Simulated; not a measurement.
Reactions of `CO[Si](O)(F)Cl`.

Computed with an electronic-structure code on PBE0-D4/def2-TZVP structures; ΔE is electronic, products minus reactants. CBS: MP2 limit from def2 TZ/QZ plus the TZ coupled-cluster correction, frozen cores. This one scheme is used for every species. Functionals use def2-TZVPP. Open shells (•) are unrestricted, without spin–orbit coupling. For Br outer-core shells are correlated without core-valence functions, which leaves a few kJ/mol of doubt a bond. Scalar relativity is left out up to krypton. Each species was taken in one conformer, which may not be the lowest.

```tsv
reaction	CCSD/CBS(def2) (eV)	PBE0-D4 (eV)	CCSD(T)/CBS(def2) (eV)
`CO[Si](O)(F)Cl` → `[OH]`• + `CO[Si](F)Cl`•	6.01	5.77	6.08
`CO[Si](O)(F)Cl` + ethylene → `C=C[Si](O)(Cl)OC` + H–F	1.45	1.33	1.40
`CO[Si](O)(F)Cl` + BH₃ → `B[Si](O)(F)OC` + HCl	1.30	1.23	1.29
`CO[Si](O)(F)Cl` + HCl → `CO[Si](O)(Cl)Cl` + H–F	0.52	0.43	0.48
`CO[Si](O)(F)Cl` + H–F → `CO[Si](O)(F)F` + HCl	-0.58	-0.48	-0.55
`CO[Si](O)(F)Cl` + HBr → `O[Si](F)(Cl)Br` + CH₃OH	0.30	0.22	0.28
`CO[Si](O)(F)Cl` + H₂S → `CO[Si](F)(S)Cl` + H₂O	0.56	0.45	0.52
`CO[Si](O)(F)Cl` + `NBCBr` → `CO[Si](O)(Cl)Br` + `NBCF`	1.06	0.93	1.05
`CO[Si](O)(F)Cl` + HCl → `CO[Si](F)(Cl)Cl` + H₂O	0.16	0.10	0.14
`CO[Si](O)(F)Cl` → `C[O]`• + `O[Si](F)Cl`•	5.56	5.20	5.64
```

Largest T1 diagnostic: 0.019, for `C[O]`•.

Wall times of runs on species here (2 to 14 atoms): PBE0-D4/def2-TZVPP single point (23 runs), 0.15 to 9 s each on 2 to 4 threads, plus one NVIDIA H100 GPU for 4 of the runs; PBE0-D4/def2-TZVP vibrational analysis (18 runs), 0.8 s to 3.1 min each on 2 to 4 threads. They ran on various AMD EPYC and Arm Neoverse processors (where recorded). Some hosts and some GPUs were shared, and the program was a development build.
